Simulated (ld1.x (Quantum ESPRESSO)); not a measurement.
## LDA (PZ) ultrasoft dataset for lanthanum (La), scalar-relativistic all-electron reference.

ld1.x (Quantum ESPRESSO) 7.5 input, shortened:

```
&input
   title='La', zed=57., rel=1, dft='PZ', iswitch=3,
   config='[Xe] 4f0 5d1 6s2 6p0'
 /
 &inputp
   pseudotype=3, tm=.true., lloc=-1, rcloc=3.75,
   nlcc=.true., new_core_ps=.true., rcore=1.25,
   which_augfun='PSQ', rmatch_augfun=1.00
 /
8
6S  1  0   2.00   0.00  3.85  4.50  0.0
6S  1  0   0.00   1.10  3.85  4.50  0.0
5P  2  1   6.00   0.00  2.35  2.70  0.0
6P  3  1   0.00   0.00  2.35  2.70  0.0
5D  3  2   1.00   0.00  3.15  3.75  0.0
5D  3  2   0.00   1.65  3.15  3.75  0.0
4F  4  3   0.00   0.00  1.00  1.25  0.0
4F  4  3   0.00   2.50  1.00  1.25  0.0
 &test
   configts(1)='4f0 5p6 5d1 6s2 6p0'
 /
```

All-electron outer shells of the reference configuration (LDA (PZ), scalar-relativistic, ld1.x):

```csv
shell,level (eV),outermost node (bohr),outermost maximum (bohr)
4d,-103.83,0.32,0.68
5s,-39.06,0.77,1.41
5p,-22.48,0.83,1.58
4f,-4.58,–,0.75
6s,-3.82,1.86,3.74
5d,-3.21,0.95,2.24
6p,-1.41,2.20,4.93
```

**Question.** Is a potential produced?

**Answer.** No. ld1.x (Quantum ESPRESSO) 7.5 stopped with "chargeps: negative rho": the pseudo-density turned negative during the self-consistent test, most likely because a state had been found with a wrong node count and its wave set to zero before. Before that it printed "Warning: n=1, l=0 expected 0 nodes, found 1".

Timing: the run behind this lasted 0.23 s of wall time on one thread (processor not recorded).
